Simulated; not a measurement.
All-electron atom: Ac IV in [Xe] 4f14 5d9.5 6s2 6p6 7s0.5 (fractional occupations, a model configuration). All-electron calculation, Dirac Kohn-Sham, PBEsol, spin-unpolarised, spherical densities, finite nucleus; open shells fill j = l - 1/2 first; Fermi nuclear charge, rms radius 5.6697 fm. Program: a radial shooting solver on a logarithmic mesh with Libxc functionals.

Spin-orbit splittings of the eigenvalues, e(l+1/2) - e(l-1/2), with zeta = 2 splitting/(2l+1) and mean radii in bohr:

| shell | occ. | splitting (eV) | zeta (eV) | <r> j=l-1/2 | <r> j=l+1/2 |
|---|---|---|---|---|---|
| 2p | 6 | 3248 | 2165 | 0.04833 | 0.05815 |
| 3p | 6 | 741.5 | 494.3 | 0.1455 | 0.1633 |
| 3d | 10 | 153.1 | 61.23 | 0.1411 | 0.1463 |
| 4p | 6 | 190.1 | 126.7 | 0.3366 | 0.3725 |
| 4d | 10 | 35.25 | 14.10 | 0.3710 | 0.3820 |
| 4f | 14 | 8.884 | 2.538 | 0.3760 | 0.3815 |
| 5p | 6 | 42.99 | 28.66 | 0.7463 | 0.8256 |
| 5d | 9.5 | 6.287 | 2.515 | 0.9386 | 0.9674 |
| 6p | 6 | 7.466 | 4.978 | 1.745 | 1.944 |

Time and hardware: the calculation behind this took 0.16 s (wall time) on one thread (processor not recorded).
